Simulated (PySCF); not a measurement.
## Two-photon absorption: SMILES C1=CC(=O)[C@H]1C=O, C5H4O2

Geometry:
| atom | x (Å) | y (Å) | z (Å) |
| --- | --- | --- | --- |
| O1 | 1.839 | -0.988 | 0.997 |
| C2 | 1.602 | -0.415 | -0.029 |
| C3 | 0.235 | -0.209 | -0.594 |
| C4 | -0.919 | -0.792 | 0.193 |
| C5 | -1.420 | 0.385 | 0.595 |
| C6 | -0.399 | 1.157 | -0.124 |
| O7 | -0.114 | 2.293 | -0.328 |
| H8 | 2.400 | 0.058 | -0.632 |
| H9 | 0.224 | -0.347 | -1.676 |
| H10 | -1.192 | -1.817 | 0.364 |
| H11 | -2.252 | 0.679 | 1.208 |

Theory: TDDFT LC-wPBE/def2-SVPD excited states, vertical, gas phase in PySCF. Geometry: GFN2-xTB.

Problem. Give the one- and two-photon strengths of the lowest singlets.

Solution. δ for parallel linear polarisation; σ at the peak of a Lorentzian of half width 0.1 eV, single beam; Ω is circular over linear.
```
state  E (eV)      f  photon λ (nm)  δ (au)  σ (GM)     Ω                                  main
   S1    4.11  0.001            604    0.52    0.00  0.88      HOMO→LUMO 0.65, HOMO−1→LUMO 0.12
   S2    4.29  0.000            578    0.26    0.00  0.49    HOMO→LUMO+1 0.42, HOMO−1→LUMO 0.24
   S3    6.01  0.055            413    4.14    0.06  1.15      HOMO−1→LUMO 0.50, HOMO→LUMO 0.21
   S4    6.53  0.048            380    53.4    0.83  0.43    HOMO−2→LUMO 0.54, HOMO→LUMO+1 0.21
   S5    7.05  0.135            352    58.7    1.07  1.04  HOMO−1→LUMO+1 0.41, HOMO−2→LUMO 0.22
```

Among these, the strongest one-photon state is S5, the strongest two-photon state S5, with a dipole change of 1.8 D (relaxed, norm of the difference vector).

Run time: the PySCF run behind this (11 atoms in its input) took 56 s on one thread of Arm Neoverse N1. The host was shared with other jobs.
